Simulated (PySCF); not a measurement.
Al(H)(OH)2(NH3) (AlH6NO2), SMILES N.[OH][AlH][OH] (of its parts, which are bonded in the computed structure), neutral, multiplicity 1. Atoms are numbered in the order given.

```xyz
10

Al     0.4533     0.3038     0.0000
H      2.0482     0.3700     0.0000
O     -0.3702     0.6357     1.4972
H     -0.2946     1.4564     1.9895
O     -0.3702     0.6357    -1.4972
H     -0.2946     1.4564    -1.9895
N     -0.1012    -1.6445     0.0000
H     -0.6815    -1.7744    -0.8330
H      0.6440    -2.3422     0.0000
H     -0.6815    -1.7744     0.8330
```

Geometry optimised at B3LYP-D3(BJ)/def2-SVP. The values are those of a single conformer.

Level of theory: PySCF 2.14.0 with TDDFT-PBE0/def2-SVPD.

Vertical excitations. The molecule is in vacuum. State labels are in the subgroup Cs.

Question: Estimate the UV-visible absorptions. (The exact figures need the calculation; the answer reports its results.)

Answer: 
```csv
state,symmetry,energy (eV),λ (nm),f,main pairs
S1,A',6.38,194,0.036,HOMO→LUMO 99 %
S2,A",6.63,187,0.017,HOMO−1→LUMO 93 %
S3,A',6.82,182,0.082,HOMO→LUMO+1 97 %
S4,A",7.13,174,0.002,HOMO−1→LUMO+1 81 %
S5,A",7.37,168,0.047,"HOMO−2→LUMO 68 %, HOMO→LUMO+2 21 %"
S6,A',7.46,166,0.045,"HOMO−3→LUMO 73 %, HOMO−1→LUMO+2 18 %"
S7,A",7.64,162,0.073,"HOMO→LUMO+2 66 %, HOMO−2→LUMO 24 %"
S8,A',7.79,159,0.007,"HOMO−1→LUMO+2 42 %, HOMO−3→LUMO+1 28 %, HOMO−3→LUMO 25 %"
S9,A",7.99,155,0.016,HOMO−2→LUMO+1 84 %
S10,A',8.18,152,0.006,"HOMO−3→LUMO+1 51 %, HOMO−1→LUMO+2 25 %, HOMO→LUMO+3 13 %"
T1,A',6.11,203,0,HOMO→LUMO 92 %
T2,A',6.34,195,0,HOMO→LUMO+1 85 %
T3,A",6.46,192,0,"HOMO−1→LUMO 75 %, HOMO−1→LUMO+1 17 %"
T4,A",6.94,179,0,"HOMO−1→LUMO+1 63 %, HOMO−1→LUMO 22 %, HOMO→LUMO+2 10 %"
```
Triplets are in the Tamm–Dancoff approximation, which puts them higher than full response would, so one can lie above its singlet here.
